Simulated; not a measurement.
The numbers below are computed, except where a source is named.
The lawrencium ion Lr11+, configuration [Rn] 5f6. Level of theory: scalar-relativistic Kohn-Sham, LDA (Slater exchange, Perdew-Wang correlation), spin-polarised, spherical densities, finite nucleus; open shells are filled with parallel spins first (spin-orbit coupling, left out, can overturn this in heavy ions); Fermi nuclear charge, rms radius 5.95 fm (estimated from 0.836 A^(1/3) + 0.57 fm) (a radial shooting solver on a logarithmic mesh with Libxc functionals).

X-ray form factor f0, the Fourier transform of the density (f0(0) = 92):

| sin(theta)/lambda (1/angstrom) | f0 (electrons) |
|---|---|
| 0.05 | 91.472 |
| 0.1 | 89.935 |
| 0.15 | 87.518 |
| 0.2 | 84.411 |
| 0.25 | 80.836 |
| 0.3 | 77.014 |
| 0.4 | 69.356 |
| 0.5 | 62.439 |
| 0.6 | 56.576 |
| 0.8 | 47.484 |
| 1 | 40.655 |
| 1.25 | 34.114 |
| 1.5 | 29.023 |
| 2 | 21.356 |

Run time: the calculation behind this took 0.33 s (wall time) on one thread (processor not recorded).
